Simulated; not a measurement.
Reaction (cleavage of the Si–B bond): `CB[SiH2]OC` + H₂Se → `CO[SiH2][SeH]` + `BC`

Isolated molecules relaxed with PBE0-D4/def2-TZVP; ΔE leaves out vibrations. CBS: MP2 limit from def2 TZ/QZ plus the TZ coupled-cluster correction, frozen cores. This one scheme is used for every species. Functionals use def2-TZVPP. For Se outer-core shells are correlated without core-valence functions, which leaves a few kJ/mol of doubt a bond. Scalar relativity is left out up to krypton. Each species was taken in one conformer, which may not be the lowest.

CCSD(T)/CBS gives -89.6 kJ/mol.

Q: Another level gave -84.3 kJ/mol. Which?
A. LC-ωPBE/def2-TZVPP
B. HF/def2-TZVPP
C. LDA (SPW92)/def2-TZVPP
D. r2SCAN0-D4/def2-TZVPP

A: A. LC-ωPBE -84.3, r2SCAN0-D4 -88.7, LDA (SPW92) -73.8, HF/def2-TZVPP -97.1 kJ/mol.

Q: What do rigid-rotor, harmonic-oscillator terms from PBE0-D4/def2-TZVP frequencies (298.15 K, 1 bar) make of the CCSD(T)/CBS value? (Estimate.)

A: The calculation gave: ΔZPE = +5.6 kJ/mol, ΔH = -85.2 kJ/mol, ΔS = 11 J/(mol·K), ΔG = -88.4 kJ/mol. Modes under 50 cm⁻¹ make the entropy rough.

Largest T1 diagnostic among the species: 0.011.

From PBE to PBE0 (25 % exact exchange), in def2-TZVPP and without D4, ΔE moves by −5.1 kJ/mol. Leaving LDA and LC-ωPBE aside and taking each functional with its dispersion term where it has one, the values, not all of them listed here, spread over 13.5 kJ/mol, from PBE-QIDH to PBE-D4. LDA lies +5.3 kJ/mol from PBE without D4. At CCSD(T), def2-SVP lies +16.0 kJ/mol from the extrapolated value and def2-TZVPP +4.7 kJ/mol.

CCSD(T)/CBS has its own doubt, a few kJ/mol and more with outer-core shells, so smaller differences from it don't rank the levels.

Wall-clock times of runs on species here (3 to 14 atoms): LC-wPBE/def2-TZVPP single point (3 runs), 0.72 to 3.7 s each; PBE0-D4/def2-TZVPP single point (4 runs), 0.56 to 4.1 s each; PBE0-D4/def2-TZVP relaxation (4 runs), 3.7 to 48 s each; PBE0-D4/def2-TZVP vibrational analysis (4 runs), 4.5 s to 3.8 min each. They ran on 2 to 4 threads of AMD EPYC 7R13 or Arm Neoverse V1 (where recorded). Some hosts were shared, and the program was a development build.
